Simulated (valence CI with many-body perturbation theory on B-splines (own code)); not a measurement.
**Fl LXXXIII: electric-dipole lines**

Calculated by relativistic CI+MBPT: four valence electrons over a frozen Dirac-Fock core [Ar] 3d10, radial functions for each j: 11 s, 11 p, 9 d, 7 f, 5 g, 2 h, 1 i, with the one-electron correlation potential Σ1 (screened to all orders), the two-electron term Σ2, the three-electron term Σ3, Breit, model QED; selected single and double excitations, second order for the rest (own B-spline code, finite nucleus).

The last digits are not significant, and no measured levels were compared; by estimate large intervals hold to a few tenths of a per cent, small ones and those within an open d or f shell to about a per cent. The start configuration was taken from a lighter ion of the sequence.

Lines 151 to 200 of 257 in falling wavelength, among levels below 216.91 Ry, chosen from the strongest by gf and those to the six lowest levels. Wavelengths and rates use the calculated energies. Electric multipoles are in the length gauge, E1 and E2 with the static RPA response of the core. Weak lines are less certain than strong ones. Lines between different terms over intervals too small for the method are left out, as are lines whose strength nearly cancels. The highest levels of a list are the least certain.

Levels are named by their leading jj configuration (3d3/2^4 stands for four electrons in 3d with j = 3/2), which in mixed levels can hold well under half, so a name can repeat and another be missing. Letters in brackets count levels of one name in rising energy.

| λ vac (nm) | Upper | Lower | A (s⁻¹) | S (a.u.) |
| --- | --- | --- | --- | --- |
| 0.9554 | (4p1/2^2 4p3/2 4d3/2) J=0 | (4s 4p1/2^2 4d3/2) J=1 | 1.70e+13 | 7.32e-03 |
| 0.9552 | (4s 4p1/2 4p3/2 4d3/2) J=1 [b] | (4s^2 4p1/2 4d3/2) J=2 | 2.29e+13 | 2.96e-02 |
| 0.9538 | (4s 4p1/2 4p3/2^2) J=1 [b] | (4s^2 4p1/2 4p3/2) J=2 | 3.63e+13 | 4.66e-02 |
| 0.9532 | (4s 4p1/2 4p3/2 4d5/2) J=2 [c] | (4s^2 4p1/2 4d5/2) J=3 | 2.31e+13 | 4.94e-02 |
| 0.9530 | (4s 4p1/2 4p3/2 4d5/2) J=1 [c] | (4s^2 4p1/2 4d5/2) J=2 | 1.21e+13 | 1.55e-02 |
| 0.9529 | (4s 4p1/2 4p3/2 4d3/2) J=2 [c] | (4s^2 4p1/2 4d3/2) J=2 | 3.32e+12 | 7.10e-03 |
| 0.9521 | (4s 4p1/2 4p3/2 4d3/2) J=1 [c] | (4s^2 4p1/2 4d3/2) J=2 | 1.96e+13 | 2.50e-02 |
| 0.9520 | (4p1/2^2 4p3/2^2) J=2 | (4s 4p1/2^2 4p3/2) J=2 | 1.46e+13 | 3.11e-02 |
| 0.9520 | (4s 4p1/2 4p3/2 4d5/2) J=3 [d] | (4s^2 4p1/2 4d5/2) J=3 | 2.53e+13 | 7.53e-02 |
| 0.9520 | (4s 4p1/2 4p3/2 4d3/2) J=3 [c] | (4s^2 4p1/2 4d3/2) J=2 | 1.89e+13 | 5.64e-02 |
| 0.9518 | (4p1/2^2 4p3/2 4d3/2) J=1 | (4s 4p1/2^2 4d3/2) J=1 | 1.58e+13 | 2.02e-02 |
| 0.9516 | (4s 4p1/2 4p3/2^2) J=1 [a] | (4s^2 4p1/2 4p3/2) J=1 | 3.20e+13 | 4.08e-02 |
| 0.9513 | (4s 4p1/2 4p3/2 4d5/2) J=2 [c] | (4s^2 4p1/2 4d5/2) J=2 | 3.37e+12 | 7.16e-03 |
| 0.9511 | (4s 4p1/2 4p3/2^2) J=2 [b] | (4s^2 4p1/2 4p3/2) J=1 | 5.26e+11 | 1.12e-03 |
| 0.9499 | (4s 4p1/2 4p3/2 4d5/2) J=2 [d] | (4s^2 4p1/2 4d5/2) J=3 | 1.04e+13 | 2.20e-02 |
| 0.9488 | (4s 4p1/2 4p3/2^2) J=1 [b] | (4s^2 4p1/2 4p3/2) J=1 | 1.22e+13 | 1.55e-02 |
| 0.9479 | (4s 4p1/2 4p3/2 4d5/2) J=2 [d] | (4s^2 4p1/2 4d5/2) J=2 | 2.09e+13 | 4.40e-02 |
| 0.9402 | (4s 4p1/2 4p3/2 4d3/2) J=1 [a] | (4s 4p1/2^2 4p3/2) J=1 | 1.26e+09 | 1.55e-06 |
| 0.9398 | (4s 4p1/2 4p3/2 4d3/2) J=0 [a] | (4s 4p1/2^2 4p3/2) J=1 | 4.71e+12 | 1.93e-03 |
| 0.9394 | (4s 4p1/2 4p3/2 4d3/2) J=2 [a] | (4s 4p1/2^2 4p3/2) J=1 | 2.16e+12 | 4.43e-03 |
| 0.9350 | (4s 4p1/2 4p3/2 4d3/2) J=1 [d] | (4s^2 4p1/2 4d3/2) J=2 | 4.63e+11 | 5.60e-04 |
| 0.9336 | (4s 4p1/2 4p3/2 4d3/2) J=2 [d] | (4s^2 4p1/2 4d3/2) J=2 | 5.12e+12 | 1.03e-02 |
| 0.9229 | (4s 4p1/2 4p3/2 4d3/2) J=1 [a] | (4s 4p1/2^2 4p3/2) J=2 | 4.97e+11 | 5.79e-04 |
| 0.9222 | (4s 4p1/2 4p3/2 4d3/2) J=2 [a] | (4s 4p1/2^2 4p3/2) J=2 | 3.78e+12 | 7.31e-03 |
| 0.9190 | (4s 4p1/2 4d3/2^2) J=2 | (4s 4p1/2^2 4d3/2) J=1 | 1.67e+13 | 3.21e-02 |
| 0.9185 | (4s 4p1/2 4p3/2 4d3/2) J=3 [a] | (4s 4p1/2^2 4p3/2) J=2 | 7.94e+11 | 2.12e-03 |
| 0.9158 | (4s 4p1/2 4p3/2 4d3/2) J=2 [b] | (4s 4p1/2^2 4p3/2) J=1 | 5.04e+11 | 9.55e-04 |
| 0.9122 | (4s 4p1/2 4d3/2^2) J=3 | (4s 4p1/2^2 4d3/2) J=2 | 1.68e+13 | 4.41e-02 |
| 0.9112 | (4s 4p1/2 4p3/2 4d3/2) J=1 [b] | (4s 4p1/2^2 4p3/2) J=1 | 1.61e+12 | 1.80e-03 |
| 0.9091 | (4s 4p1/2 4p3/2 4d3/2) J=2 [c] | (4s 4p1/2^2 4p3/2) J=1 | 1.90e+11 | 3.52e-04 |
| 0.9084 | (4s 4p1/2 4p3/2 4d3/2) J=1 [c] | (4s 4p1/2^2 4p3/2) J=1 | 8.80e+09 | 9.76e-06 |
| 0.9050 | (4s^2 4p3/2 4f5/2) J=3 | (4s^2 4p1/2 4d5/2) J=3 | 1.40e+13 | 3.59e-02 |
| 0.9046 | (4s^2 4d3/2^2) J=2 | (4s^2 4p1/2 4d3/2) J=1 | 5.90e+13 | 1.08e-01 |
| 0.9036 | (4s^2 4p3/2 4f5/2) J=4 | (4s^2 4p1/2 4d5/2) J=3 | 3.04e+13 | 9.97e-02 |
| 0.9033 | (4s^2 4p3/2 4f5/2) J=3 | (4s^2 4p1/2 4d5/2) J=2 | 1.16e+13 | 2.95e-02 |
| 0.8994 | (4s 4p1/2 4p3/2 4d3/2) J=2 [b] | (4s 4p1/2^2 4p3/2) J=2 | 6.71e+12 | 1.21e-02 |
| 0.8983 | (4s^2 4p3/2 4f5/2) J=2 | (4s^2 4p1/2 4d5/2) J=3 | 6.74e+12 | 1.21e-02 |
| 0.8971 | (4s^2 4p3/2 4d3/2) J=2 | (4s^2 4p1/2 4p3/2) J=2 | 3.84e+13 | 6.84e-02 |
| 0.8966 | (4s^2 4p3/2 4f5/2) J=2 | (4s^2 4p1/2 4d5/2) J=2 | 2.08e+13 | 3.69e-02 |
| 0.8964 | (4s 4p1/2 4p3/2 4d3/2) J=3 [b] | (4s 4p1/2^2 4p3/2) J=2 | 2.10e+13 | 5.22e-02 |
| 0.8956 | (4s^2 4p3/2 4d3/2) J=3 | (4s^2 4p1/2 4p3/2) J=2 | 4.12e+13 | 1.02e-01 |
| 0.8949 | (4s 4p1/2 4p3/2 4d3/2) J=1 [b] | (4s 4p1/2^2 4p3/2) J=2 | 2.13e+13 | 2.26e-02 |
| 0.8945 | (4s^2 4p3/2 4d3/2) J=1 | (4s^2 4p1/2 4p3/2) J=2 | 6.57e+12 | 6.96e-03 |
| 0.8932 | (4s^2 4d3/2^2) J=0 | (4s^2 4p1/2 4d3/2) J=1 | 1.09e+14 | 3.82e-02 |
| 0.8929 | (4s 4p1/2 4p3/2 4d3/2) J=2 [c] | (4s 4p1/2^2 4p3/2) J=2 | 5.44e+13 | 9.57e-02 |
| 0.8928 | (4s 4p1/2 4p3/2 4d3/2) J=1 [d] | (4s 4p1/2^2 4p3/2) J=1 | 6.88e+13 | 7.25e-02 |
| 0.8927 | (4s^2 4p3/2 4d3/2) J=2 | (4s^2 4p1/2 4p3/2) J=1 | 2.56e+13 | 4.50e-02 |
| 0.8923 | (4s 4p1/2 4p3/2 4d3/2) J=1 [c] | (4s 4p1/2^2 4p3/2) J=2 | 2.73e+13 | 2.88e-02 |
| 0.8921 | (4s 4p1/2 4p3/2 4d3/2) J=3 [c] | (4s 4p1/2^2 4p3/2) J=2 | 2.81e+13 | 6.90e-02 |
| 0.8915 | (4s 4p1/2 4p3/2 4d3/2) J=2 [d] | (4s 4p1/2^2 4p3/2) J=1 | 4.08e+13 | 7.13e-02 |

Timing: the calculation behind this took 3.8 min of wall time on one thread of Arm Neoverse V1. The host was shared with other jobs, which can slow a run.
